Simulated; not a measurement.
Consider the ligand exchange at the In–C bond: `C=[CH][In]([F])[F]` + NH₃ → `[NH2][In]([F])[F]` + ethylene.

Computed with an electronic-structure code on PBE0-D4/def2-TZVP structures; ΔE is electronic, products minus reactants. CCSD(T)/CBS adds triple-zeta CCSD(T) − MP2 to the extrapolated MP2 energy (def2 sets, frozen cores). This one scheme is used for every species. DFT in def2-TZVPP. HSE06 is defined as in plane-wave codes. def2 core potentials past Kr. For In outer-core shells are correlated without core-valence functions, which leaves a few kJ/mol of doubt a bond. One conformer a species, not always the lowest.

Question: Is it downhill or uphill in electronic energy at CCSD(T)/CBS, and by how much? (Best estimate.)

Answer: The calculation gave: Downhill: ΔE = -1.9 kcal/mol.

Question: What do these levels give: revPBE-D4, B97M-V, HSE06-D4, revPBE, BLYP, CAM-B3LYP, HF/def2-SVP, CCSD(T)/def2-TZVPP, HF/def2-QZVPP, MP2/def2-QZVPP, SCS-MP2/def2-QZVPP, HF/CBS(def2)? (Best estimate.)

Answer: Computed: revPBE-D4 -1.2, B97M-V -2.0, HSE06-D4 -0.9, revPBE -1.4, BLYP -2.3, CAM-B3LYP -2.5, HF/def2-SVP -2.2, CCSD(T)/def2-TZVPP -1.5, HF/def2-QZVPP -3.2, MP2/def2-QZVPP -1.4, SCS-MP2/def2-QZVPP -2.1, HF/CBS(def2) -3.2 kcal/mol.

Question: What do rigid-rotor, harmonic-oscillator terms from PBE0-D4/def2-TZVP frequencies (298.15 K, 1 bar) make of the CCSD(T)/CBS value? (Best estimate.)

Answer: The calculation gave: ΔZPE = +0.1 kcal/mol, ΔH = -2.3 kcal/mol, ΔS = -2 J/(mol·K), ΔG = -2.2 kcal/mol.

Largest T1 diagnostic among the species: 0.016.

Leaving LDA and LC-ωPBE aside and taking each functional with its dispersion term where it has one, the values, not all of them listed here, spread over 1.3 kcal/mol, from B2PLYP to HSE06-D4. In def2-TZVPP, CCSD(T) changes the Hartree–Fock value by +1.7 kcal/mol (the triples alone add +0.2 kcal/mol) and MP2 changes it by +2.0 kcal/mol. At CCSD(T), def2-SVP lies −1.1 kcal/mol from the extrapolated value and def2-TZVPP +0.4 kcal/mol.

Wall-clock times of runs on species here (4 to 8 atoms): LC-wPBE/def2-TZVPP single point (3 runs), 0.65 to 1.7 s each on 2 to 4 threads; CCSD(T)/def2-SVP single point (4 runs), 0.35 to 3.4 s each on 2 to 4 threads; CCSD(T)/def2-QZVPP single point (2 runs), 7 to 10 s each on 2 threads, plus one NVIDIA H100 GPU for one of the runs; PBE0-D4/def2-TZVP vibrational analysis (4 runs), 7.5 to 66 s each on 2 to 4 threads. The processor was AMD EPYC 7R13 (where recorded). Some hosts and some GPUs were shared, so the times are rough. The program was a development build.
